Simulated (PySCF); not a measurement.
Several orderings of computed values.

Each SMILES stands for a single optimised conformer of the isolated species, non-relativistic unless stated. Electronic properties by PySCF.

The conformers computed, where there is a choice (atom-mapped SMILES and torsion angles):
- `[F:1][Si@H:2]([PH2:3])[Br:4]`: H–P3–Si2–F1 -170°, H–P3–Si2–F1 -76°
- `[CH3:1][O:2][SiH:3]([CH3:4])[O:5][CH3:6]`: C1–O2–Si3–C4 -179°, O2–Si3–O5–C6 64°
- `[NH2:1][CH:2]1[CH2:3][CH2:4][CH2:5]1`: H–N1–C2–C3 -62°, H–N1–C2–C3 179°
- `[CH3:1][CH2:2]/[CH:3]=[CH:4]\[Cl:5]`: C1–C2–C3–C4 115°
- `[F:1][CH2:2][SiH2:3][GeH3:4]`: F1–C2–Si3–Ge4 -6°
- `[CH2:1]=[C:2]([CH3:3])[CH2:4][Cl:5]`: C1–C2–C4–Cl5 -120°

The conformers of `ClC[C@H]1BCCCC1` aren't listed.

(1) Rank by electronic spatial extent ⟨r²⟩ about the centre of nuclear charge, lowest first (PBE0/def2-SVPD at PBE0-D3(BJ)/def2-SVP geometries).
A. `B[N]([GeH3])[GeH3]`
B. `CC1(Cl)CC1`
C. `F[Si@H](P)Br`
D. `CO[SiH](C)OC`
E. `NC1CCC1`
F. `CC/C=C\Cl`
G. `[F][Ge]([F])([F])[F]`

(2) By how much do the two ends of that ranking differ?

(3) Rank by HOMO energy, lowest first (PBE0/def2-SVPD at PBE0-D3(BJ)/def2-SVP geometries).
A. `CC1(Cl)CC1`
B. `NC1CCC1`
C. `[F][Ge]([F])([F])[F]`
D. `CC/C=C\Cl`
E. `[GeH3][SiH2]CF`
F. `F[Si@H](P)Br`

(4) Rank by lowest triplet excitation (Tamm–Dancoff), highest first (TDA PBE0/def2-SVPD at PBE0-D3(BJ)/def2-SVP geometries).
A. `FC[SiH2][GeH3]`
B. `CC/C=C\Cl`
C. `[F][Ge]([F])([F])[F]`
D. `NC1CCC1`
E. `ClC[C@H]1BCCCC1`
F. `F[Si@H](P)Br`

(5) By how much do the two ends of that ranking differ?

(6) Rank by smallest rotational constant, lowest first (PBE0-D3(BJ)/def2-SVP).
A. `C1C(C1)(Cl)C`
B. `[Si@@H](Br)(F)P`
C. `C=C(C)CCl`
D. `CC/C=C\Cl`
E. `CO[SiH](C)OC`
F. `B[N]([GeH3])[GeH3]`

(7) By how much do the two ends of that ranking differ?

(8) Rank by dipole moment, highest first (PBE0/def2-SVPD at PBE0-D3(BJ)/def2-SVP geometries).
A. `C1(Cl)(CC1)C`
B. `NC1CCC1`
C. `B[N]([GeH3])[GeH3]`
D. `F[Si@H](P)Br`
E. `CO[SiH](C)OC`
F. `[F][Ge]([F])([F])[F]`

(9) Give the two extremes of that set in atomic units.

(10) Rank by HOMO–LUMO gap, lowest first (PBE0/def2-SVPD at PBE0-D3(BJ)/def2-SVP geometries).
A. `CO[SiH](C)OC`
B. `CC/C=C\Cl`
C. `FC[SiH2][GeH3]`
D. `CC1(Cl)CC1`
E. `F[Si@H](P)Br`
F. `ClC[C@H]1BCCCC1`
G. `B[N]([GeH3])[GeH3]`
H. `NC1CCC1`

(11) Give the two extremes of that set in kcal/mol.

Answers

(1) E (430 bohr²), G (456 bohr²), B (526 bohr²), F (702 bohr²), D (837 bohr²), C (939 bohr²), A (1015 bohr²).

(2) By 585 bohr², between `B[N]([GeH3])[GeH3]` and `NC1CCC1`.

(3) C (-12.91 eV), E (-8.19 eV), F (-7.97 eV), A (-7.73 eV), D (-7.22 eV), B (-6.75 eV).

(4) C (8.34 eV), A (6.27 eV), D (5.97 eV), F (5.19 eV), E (4.91 eV), B (4.12 eV).

(5) By 4.22 eV, between `[F][Ge]([F])([F])[F]` and `CC/C=C\Cl`.

(6) F (1.014 GHz), B (1.104 GHz), E (1.639 GHz), D (1.748 GHz), C (2.018 GHz), A (2.668 GHz).

(7) By 1.654 GHz, between `CC1(Cl)CC1` and `B[N]([GeH3])[GeH3]`.

(8) A (2.10 D), D (1.64 D), C (1.46 D), B (1.19 D), E (0.77 D), F (0.00 D).

(9) `[F][Ge]([F])([F])[F]`: 0.00 au; `CC1(Cl)CC1`: 0.83 au.

(10) F (6.92 eV), B (7.15 eV), E (7.28 eV), H (7.58 eV), G (7.83 eV), C (8.05 eV), D (8.23 eV), A (8.66 eV).

(11) `ClC[C@H]1BCCCC1`: 160 kcal/mol; `CO[SiH](C)OC`: 200 kcal/mol.

Wall times: PBE0-D3(BJ)/def2-SVP geometry optimisation (6 runs, 7 to 16 atoms), 12 to 67 s each; TDDFT PBE0/def2-SVPD (9 runs, 5 to 20 atoms), 11 s to 13 min each. They ran on one thread of Arm Neoverse N1 (where recorded). The times give a sense of scale, and aren't a controlled comparison. Some hosts were shared with other jobs.
